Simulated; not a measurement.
A set of 12 reactions (hydrogenolysis), with CCSD(T)/CBS values in kJ/mol:

```json
{"reaction": "`BB1BO1` + H₂ → `B1BO1` + BH₃", "ΔE": "-12.1"}
{"reaction": "`C#COC(C)F` + H₂ → `C#COCC` + H–F", "ΔE": "-77.5"}
{"reaction": "`C=C=C(O)CO` + H₂ → `C=C=CO` + CH₃OH", "ΔE": "-29.8"}
{"reaction": "`FC[TeH]` + H₂ → H₂Te + `CF`", "ΔE": "-57.2"}
{"reaction": "`ClB1CC1Cl` + H₂ → `ClC1BC1` + HCl", "ΔE": "65.5"}
{"reaction": "`C=N[BH][AlH][NH2]` + H₂ → `[NH2][AlH2]` + `BN=C`", "ΔE": "-32.4"}
{"reaction": "`C=N[SiH]([SiH3])Cl` + H₂ → `C=N[SiH2]Cl` + SiH₄", "ΔE": "-20.6"}
{"reaction": "`FB1NC1F` + H₂ → `FC1BN1` + H–F", "ΔE": "80.8"}
{"reaction": "`N[SiH2]OP` + H₂ → `[SiH3]OP` + NH₃", "ΔE": "50.6"}
{"reaction": "`C#CO[CH2][AlH][CH3]` + H₂ → `[CH3][AlH][CH3]` + `C#CO`", "ΔE": "-84.4"}
{"reaction": "`F[Si]1([SiH3])[CH2][AlH]1` + H₂ → `[SiH3][SiH]1[CH2][AlH]1` + H–F", "ΔE": "96.8"}
{"reaction": "`[AlH2][SiH2][SiH2][GaH2]` + H₂ → `[AlH2][SiH2][SiH3]` + `[GaH3]`", "ΔE": "14.7"}
```

Gas-phase electronic energies from the program, PBE0-D4/def2-TZVP geometries. CBS: MP2 limit from def2 TZ/QZ plus the TZ coupled-cluster correction, frozen cores. This one scheme is used for every species. Functionals use def2-TZVPP. B3LYP here is the variant with VWN-RPA as its local correlation; programs differ in this. Elements past krypton have def2 core potentials. For Ga, Te outer-core shells are correlated without core-valence functions, which leaves a few kJ/mol of doubt a bond. Scalar relativity is left out up to krypton. One conformer a species, not always the lowest.

Question: Give the mean, mean absolute and largest difference (level minus CCSD(T)/CBS, kJ/mol) for: r2SCAN-D4, PBE0-D4, ωB97X-V, B3LYP, HF/def2-TZVPP, MP2/def2-TZVPP, SCS-MP2/def2-TZVPP, CCSD/def2-TZVPP, CCSD(T)/def2-TZVPP, HF/def2-QZVPP, SCS-MP2/def2-QZVPP, HF/CBS(def2), MP2/CBS(def2), CCSD/CBS(def2). (Estimate.)

Answer: The calculation gave: 
| level | mean | mean absolute | largest |
| --- | --- | --- | --- |
| r2SCAN-D4 | 8.6 | 8.6 | 18.2 |
| PBE0-D4 | 3.0 | 4.9 | 12.3 |
| ωB97X-V | -0.3 | 4.9 | 13.7 |
| B3LYP | -5.0 | 9.2 | -16.3 |
| HF/def2-TZVPP | -22.0 | 23.7 | -40.0 |
| MP2/def2-TZVPP | 1.3 | 3.2 | 8.5 |
| SCS-MP2/def2-TZVPP | -3.3 | 4.9 | -10.6 |
| CCSD/def2-TZVPP | -6.4 | 7.0 | -13.1 |
| CCSD(T)/def2-TZVPP | -1.3 | 2.9 | -6.3 |
| HF/def2-QZVPP | -22.0 | 23.6 | -40.5 |
| SCS-MP2/def2-QZVPP | -2.7 | 4.0 | -9.2 |
| HF/CBS(def2) | -22.0 | 23.6 | -40.7 |
| MP2/CBS(def2) | 2.6 | 3.8 | 8.1 |
| CCSD/CBS(def2) | -5.2 | 5.2 | -10.2 |

The largest T1 diagnostic in the set is 0.017, for `C=N[BH][AlH][NH2]` (customary mark 0.02).

CCSD(T)/CBS is a level of theory with its own doubt, and the functionals carry their triple-zeta basis error, so these figures describe this set and don't rank the functionals.

Wall times of runs on species here (2 to 13 atoms): PBE0-D4/def2-TZVPP single point (35 runs), 0.05 to 6 s each; r2SCAN-D4/def2-TZVPP single point (35 runs), 0.2 to 8 s each; CCSD(T)/def2-QZVPP single point (13 runs), 0.15 to 87 s each; PBE0-D4/def2-TZVP relaxation (35 runs), 0.15 s to 3.2 min each; CCSD(T)/def2-TZVPP single point (35 runs), 0.1 s to 17 min each; PBE0-D4/def2-TZVP vibrational analysis (29 runs), 0.15 s to 3.9 min each. They ran on 2 to 4 threads of various AMD EPYC, Arm Neoverse and Intel Xeon processors (where recorded). Some hosts were shared with other jobs. The program was a development build.
